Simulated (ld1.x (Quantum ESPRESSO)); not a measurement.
**Before and after: TM potential for astatine**

```json
{"Element": "At", "Generator": "ld1.x (Quantum ESPRESSO) 7.5", "Type": "norm-conserving Troullier–Martins (Kleinman–Bylander form)", "Functional": "PBE", "Relativity": "non-relativistic", "Frozen core": "[Xe] 4f14 5d10", "Valence charge": "7", "Reference configuration": "6s2 6p5", "Partial waves": "6p (bound): rc 2.45 bohr; 6d channel at 0.05 Ry: rc 2.20 bohr; 6s (bound): rc 1.70 bohr", "Local potential": "the s channel", "Core correction": "a·sin(br)/r model core, default radius (core density twice the valence density)"}
```

Change: reference 6s2 6p4.5.

Cutoffs: the cutoffs (Ry, on a coarse ladder) from which the occupation-weighted sum of valence levels, in a spherical-Bessel basis at the reference potential, stays within 10 and 1 mRy of its value at 400 Ry; they do not see the model core or the augmentation charge, which bear on the density cutoff. Errors are all-electron minus pseudo energies relative to the spin-unpolarised reference configuration.

Task: What does the change do?

Result: The potential gets neither clearly harder nor softer (40 Ry and 80 Ry → 40 Ry and 80 Ry); both files keep a bound ghost (d); the range in which the d phases agree widens (upper end 0.8 → 3.3).

```tsv
quantity	base	changed
cutoff, loose	40 Ry	40 Ry
cutoff, tight	80 Ry	80 Ry
loose cutoff by channel (10 mRy a level)	p 10 Ry, s 25 Ry	p 12 Ry, s 25 Ry
bound ghosts	d	d
largest error over its own tests, meV	-35	-99
s: phases at 2.65 bohr within 0.05 rad from the reference energy up to (Ry; the scan ends near 5)	1.6	1.3
p: phases at 2.65 bohr within 0.05 rad from the reference energy up to (Ry; the scan ends near 5)	3.5	3.2
d: phases at 2.65 bohr within 0.05 rad from the reference energy up to (Ry; the scan ends near 5)	0.8	3.3
```

 A true bound ghost makes a file unfit for plane-wave use even where its test errors are small: the radial tests pick states by their node count and pass the ghost by.

Timing: two timed runs behind this took 1.8 s of wall time each, on one thread (processor not recorded).
